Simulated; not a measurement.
Calculated with an electronic-structure code (gas phase, PBE0-D4/def2-TZVP geometries, no zero-point term in ΔE). CBS: MP2 limit from def2 TZ/QZ plus the TZ coupled-cluster correction, frozen cores. This one scheme is used for every species. DFT in def2-TZVPP. B3LYP here is the variant with VWN-RPA as its local correlation; programs differ in this. For Mg outer-core shells are correlated without core-valence functions, which leaves a few kJ/mol of doubt a bond. Each species was taken in one conformer, which may not be the lowest.

`F[SiH2]CC[SiH3]` + `[OH][Mg][F]` → `[F][Mg][O][SiH3]` + `CC[SiH2]F`  (ligand exchange at the Si–C bond)

`F[SiH2]CC[SiH3]`:

```xyz
14

F    -1.435   -1.792   -1.370
Si   -0.154   -0.883   -1.701
C     0.874   -0.706   -0.158
C     0.130   -0.228    1.096
Si   -0.496    1.546    1.054
H     0.622   -1.566   -2.767
H    -0.660    0.420   -2.203
H     1.703   -0.029   -0.401
H     1.338   -1.683    0.028
H    -0.723   -0.882    1.305
H     0.786   -0.308    1.970
H     0.615    2.466    0.682
H    -1.006    1.927    2.398
H    -1.593    1.718    0.066
```

`[OH][Mg][F]`:

Cartesian coordinates in Å:
```
O -0.779 -0.543 0.527
Mg 0.464 0.394 -0.280
F 1.695 1.370 -1.054
H -1.380 -1.220 0.806
```

`[F][Mg][O][SiH3]`:

```xyz
7

F    -3.274    2.109    0.485
Mg   -1.816    1.170    0.269
O    -0.329    0.212    0.049
Si    1.018   -0.655   -0.151
H     0.864   -1.641   -1.260
H     2.179    0.221   -0.480
H     1.358   -1.415    1.087
```

`CC[SiH2]F`:

Cartesian coordinates in Å:
```
C 0.963 0.855 -0.600
C 0.341 0.154 0.606
Si -1.105 -0.935 0.183
F -2.255 -0.048 -0.503
H 0.238 1.500 -1.101
H 1.812 1.478 -0.307
H 1.324 0.134 -1.339
H 1.083 -0.477 1.112
H 0.013 0.886 1.352
H -0.722 -1.984 -0.798
H -1.692 -1.562 1.395
```

CCSD(T)/CBS gives -1.40 eV.

**Question.** Another level gave -1.39 eV. Which?
A. PBE/def2-TZVPP
B. B3LYP/def2-TZVPP
C. r2SCAN/def2-TZVPP
D. LC-ωPBE/def2-TZVPP

**Answer.** C. r2SCAN -1.39, LC-ωPBE -1.34, PBE -1.28, B3LYP -1.46 eV.

Largest T1 diagnostic among the species: 0.012.

The D4 term adds +0.09 eV with B3LYP and +0.05 eV with PBE0; it sums over pairs of atoms, weighted by their polarisabilities, and B3LYP, whose exchange is more repulsive, gets the larger term. From BLYP to BHLYP (50 % exact exchange), in def2-TZVPP and without D4, ΔE moves by −0.10 eV. Leaving LDA and LC-ωPBE aside and taking each functional with its dispersion term where it has one, the values, not all of them listed here, spread over 0.25 eV, from B2PLYP to revPBE-D4. LDA lies +0.08 eV from PBE without D4.

CCSD(T)/CBS has its own doubt, a few kJ/mol and more with outer-core shells, so smaller differences from it don't rank the levels.

Wall times of runs on species here (4 to 14 atoms): revPBE-D4/def2-TZVPP single point (4 runs), 0.5 to 2.1 s each on 2 to 4 threads; PBE-D4/def2-TZVPP single point (4 runs), 0.65 to 2.8 s each on 2 to 4 threads; PBE0-D4/def2-TZVPP single point (4 runs), 0.6 to 3 s each on 2 to 4 threads; PBE0-D4/def2-TZVP relaxation (4 runs), 7 to 22 s each on 2 to 4 threads, plus one NVIDIA H100 GPU for one of the runs; CCSD(T)/def2-TZVPP single point (4 runs), 2.8 s to 2.9 min each on 2 to 4 threads, plus one NVIDIA H100 GPU for one of the runs; PBE0-D4/def2-TZVP vibrational analysis (4 runs), 8 s to 1.7 min each on 2 to 4 threads, plus one NVIDIA H100 GPU for one of the runs. They ran on AMD EPYC 7R13 or AMD EPYC 9R45 (where recorded). Some hosts and some GPUs were shared, and the program was a development build.
